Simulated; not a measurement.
Results at the PBE0-D4/def2-TZVP geometry: HOMO energy (PBE0/def2-TZVPP) -8.22 eV; LUMO energy (PBE0/def2-TZVPP) -0.17 eV; HOMO–LUMO gap (PBE0/def2-TZVPP) 8.05 eV.

Each molecule was computed in one conformer, which needn't be the lowest.

(1) Which molecule gave them?
A. `ClC1=CCOC1`
B. `[CH3][AlH][CH2]CCl`
C. `BN[SiH2]OC`
D. `[CH3][AlH][Te][SiH3]`

## Answers

(1) C. The others give `ClC1=CCOC1`: -6.95, -0.03, 6.91; `[CH3][AlH][Te][SiH3]`: -6.69, -1.30, 5.38; `[CH3][AlH][CH2]CCl`: -7.67, -1.18, 6.49.

Wall times of runs on species here: PBE0-D4/def2-TZVP relaxation (4 runs), 26 to 57 s each. They ran on 4 threads of Arm Neoverse V1 or Arm Neoverse V2. Shared hosts; development build.
